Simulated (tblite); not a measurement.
Compound: C5H3F4O (doublet state).
Z-matrix (Å and degrees, GFN2-xTB geometry), rows numbered from 1:
```
F 
C   1  1.3248
C   2  1.3450  1  129.55
O   3  1.3112  2  113.18  1   179.23
C   4  1.4427  3  109.73  2     4.76
C   2  1.5291  1  121.13  3   168.18
C   6  1.5302  2  114.12  1   -69.89
F   7  1.3356  6  112.54  2   -55.40
F   7  1.3334  6  112.29  2    65.99
F   7  1.3456  6  110.84  2  -174.62
H   5  1.0941  4  109.66  3   103.18
H   5  1.0913  4  106.66  3  -138.16
H   6  1.0930  2  110.68  1    51.01
```

All values are computed: GFN2-xTB (tblite) harmonic vibrations without scaling, gas phase. This tight-binding method is rough: wavenumbers can miss measured ones by several per cent, in bad cases by 10 to 20. One conformer, not necessarily the lowest. Open shells enter through the occupations alone, without spin polarisation, and single modes of such species can be off by tens of per cent.

Harmonic wavenumbers (cm⁻¹): 42.9, 92.6, 119.3, 217.5, 274.3, 319.1, 348.1, 406.2, 456.5, 473.2, 522.4, 546.8, 619.5, 718.3, 777.3, 884.0, 916.4, 980.5, 1033.2, 1047.9, 1087.5, 1090.3, 1132.4, 1146.2, 1176.8, 1196.9, 1254.9, 1291.9, 1437.9, 1505.0, 2949.9, 2968.2, 2995.3.

A = 1967, B = 1264, C = 946.2 MHz; mass 155.012 u (most abundant isotopes); point group C1, symmetry number 1; spin multiplicity 2.

Question: Zero-point energy?

Answer: Half the sum of the wavenumbers: 16015 cm⁻¹ = 45.79 kcal/mol.

Question: Give the ideal-gas entropy at 298.15 K and 1 bar in the rigid-rotor, harmonic-oscillator model (classical rotation).

Answer: Translation 41.05, rotation 29.30, vibration 23.36, spin (R ln 2) 1.38: S = 95.1 cal/(mol K).

Question: And Cp and H(298.15 K) − H(0)?

Answer: Cp = 33.57 cal/(mol K), of which vibrations give 25.62 (their classical limit is 33 R = 65.6); H(298.15 K) − H(0) = 6.11 kcal/mol without the zero-point energy, 3.74 from vibrations.

Question: Blend soft modes into free rotors: weight 1/[1 + (100 cm⁻¹/ν̃)⁴] for the oscillator and the rest for a rotor with moment μB/(μ + B), μ = h/(8π²ν), B = 10⁻⁴⁴ kg m². What vibrational entropy results?

Answer: 21.47 cal/(mol K) in place of 23.36, which changes −T·S at 298.15 K by +0.56 kcal/mol.

Question: What must be added to the electronic energy to get the Gibbs energy at 298.15 K and 1 bar?

Answer: ZPE + [H(298.15 K) − H(0)] − T·S = 45.79 + 6.11 − 28.35 = 23.55 kcal/mol.

Question: How do the functions run with temperature in this model?

Answer: 
| T (K) | S (cal/(mol K)) | Cp (cal/(mol K)) | H − H(0) (kcal/mol) | G − H(0) (kcal/mol) | ln q(vib) |
| --- | --- | --- | --- | --- | --- |
| 100 | 69.6 | 16.0 | 1.18 | -5.78 | 1.37 |
| 200 | 83.5 | 25.1 | 3.23 | -13.46 | 3.37 |
| 300 | 95.3 | 33.7 | 6.18 | -22.41 | 5.47 |
| 500 | 116.0 | 47.3 | 14.39 | -43.60 | 9.71 |
| 800 | 140.9 | 58.2 | 30.42 | -82.29 | 15.72 |
| 1000 | 154.3 | 62.1 | 42.48 | -111.84 | 19.34 |

q(vib) and H(0) count from the zero-point level.

Hindered rotation and anharmonicity are outside this model. Other conformers, if any are populated, would add a mixing term that is left out. The structure is chiral; the term R ln 2 for an equal mix with its mirror image is left out.

Time and hardware: the GFN2-xTB harmonic vibrations run behind this (13 atoms in its input) took 0.39 s on one thread of Arm Neoverse V1. The host was shared with other jobs, which can slow a run.
